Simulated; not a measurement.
Species: Ra VI. Configuration: [Hg] 6p3 (the NIST ground configuration). All-electron calculation, scalar-relativistic Kohn-Sham, BLYP, spin-unpolarised, spherical densities, finite nucleus; Fermi nuclear charge, rms radius 5.7211 fm. Program: a radial shooting solver on a logarithmic mesh with Libxc functionals.

Radial electron density D(r) = 4 pi r^2 rho(r):

```
   r/bohr * D(r) (the largest magnitude, 170, reaches the edge; | marks zero)
 0.002475 |                *
 0.003328 |                       *
 0.004475 |                             *
 0.005968 |                                   *
 0.008024 |                                       *
  0.01079 |                                       *
  0.01439 |                                    *
  0.01934 |                                   *
  0.02601 |                                        *
  0.03469 |                                                 *
  0.04664 |                                                      *
   0.0627 |                                               *
  0.08363 |                                           *
   0.1124 |                                                  *
   0.1512 |                                               *
   0.2016 |                                *
   0.2711 |                                  *
   0.3645 |                                 *
   0.4861 |                 *
   0.6535 |          *
   0.8787 |        *
    1.172 |    *
    1.576 | *
    2.118 |*
    2.825 *
    3.799 *
    5.107 *
```

D(r) has 4 maxima, at r = 0.00934, 0.0452, 0.126, 0.313 bohr, and minima at 0.0186, 0.0797, 0.224 bohr, inside which lie 1.86, 10.89, 30.07 electrons.

Cost: the run behind this needed 0.15 s (wall time) on one thread (processor not recorded).
